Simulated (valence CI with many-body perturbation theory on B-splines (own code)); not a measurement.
**Which ion has this spectrum?**

A relativistic CI+MBPT calculation for an atom or ion with 73 electrons gives these levels (cm⁻¹):

```tsv
J	Parity	E	g
5/2	even	0	1.27
5/2	even	152713	1.34
7/2	even	178645	1.17
3/2	even	181931	1.15
11/2	even	185129	1.10
9/2	even	194496	1.14
5/2	even	201642	1.13
1/2	even	209178	1.75
7/2	even	211070	1.07
3/2	even	248615	0.80
5/2	even	329291	1.33
7/2	even	348877	1.22
11/2	even	353199	1.10
9/2	even	355984	1.15
```

The energies are calculated, and their last digits are not significant.

Task: Which is it?
A. Sg33+
B. Lr30+
C. Rf31+
D. Db32+

Result: B. Lr30+, ground level (5d3/2^4 5d5/2) J=5/2.

Time and hardware: the run behind this took 4.9 min of wall time on one thread of Arm Neoverse V2. The host was shared, so the time is rough.
